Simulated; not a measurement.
Minus the highest occupied eigenvalue as an estimate of the ionisation energy, Tc to Tc19+. The LB94 potential has the -1/r tail that LDA and GGA lack but no energy functional. Method: scalar-relativistic Kohn-Sham, LB94 model potential, spin-polarised, spherical densities, finite nucleus; open shells are filled with parallel spins first (spin-orbit coupling, left out, can overturn this in heavy ions); Fermi nuclear charge, rms radius 4.4112 fm; computed with a radial shooting solver on a logarithmic mesh with Libxc functionals.

\begin{tabular}{lrrrrrr}
species & configuration & HOMO & -e(HOMO) (eV) & <r> (bohr) & IE, NIST (eV) & kind \\ \hline
Tc & [Kr] 4d5 5s2 & 5s down & 7.742 & 3.25 & 7.119 & exp. \\
Tc+ & [Kr] 4d5 5s1 & 5s up & 17.077 & 2.86 & 15.260 & semi-emp. \\
Tc2+ & [Kr] 4d5 & 4d up & 30.152 & 1.61 & 29.550 & semi-emp. \\
Tc3+ & [Kr] 4d4 & 4d up & 43.392 & 1.52 & 41 & theory \\
Tc4+ & [Kr] 4d3 & 4d up & 57.822 & 1.44 & 57 & theory \\
Tc5+ & [Kr] 4d2 & 4d up & 73.325 & 1.38 & 72 & theory \\
Tc6+ & [Kr] 4d1 & 4d up & 89.838 & 1.32 & 88 & theory \\
Tc7+ & [Kr] & 4p & 152.03 & 1.09 & 150 & theory \\
Tc8+ & [Ar] 3d10 4s2 4p5 & 4p down & 172.51 & 1.07 & 169 & theory \\
Tc9+ & [Ar] 3d10 4s2 4p4 & 4p down & 193.70 & 1.04 & 190 & theory \\
Tc10+ & [Ar] 3d10 4s2 4p3 & 4p up & 217.22 & 1.03 & 214 & theory \\
Tc11+ & [Ar] 3d10 4s2 4p2 & 4p up & 239.52 & 1.01 & 239 & theory \\
Tc12+ & [Ar] 3d10 4s2 4p1 & 4p up & 262.47 & 0.988 & 262.1 & semi-emp. \\
Tc13+ & [Ar] 3d10 4s2 & 4s & 319.98 & 0.924 & 311 & theory \\
Tc14+ & [Ar] 3d10 4s1 & 4s up & 345.72 & 0.911 & 338.6 & semi-emp. \\
Tc15+ & [Ar] 3d10 & 3d & 601.17 & 0.389 & 604 & theory \\
Tc16+ & [Ar] 3d9 & 3d down & 655.22 & 0.382 & 655 & theory \\
Tc17+ & [Ar] 3d8 & 3d down & 710.78 & 0.375 & 713 & theory \\
Tc18+ & [Ar] 3d7 & 3d down & 767.80 & 0.368 & 773 & theory \\
Tc19+ & [Ar] 3d6 & 3d down & 826.21 & 0.361 & 829 & theory \\
\end{tabular}

Reference values: NIST Atomic Spectra Database (exp. = measured, semi-emp. = semi-empirical, theory = theoretical value adopted there). Open shells are spherical and high-spin; term and fine-structure splittings are not resolved.

Run times: 20 timed runs behind this took 0.13 to 3.8 s of wall time each (median 0.17 s), on one thread (processor not recorded).
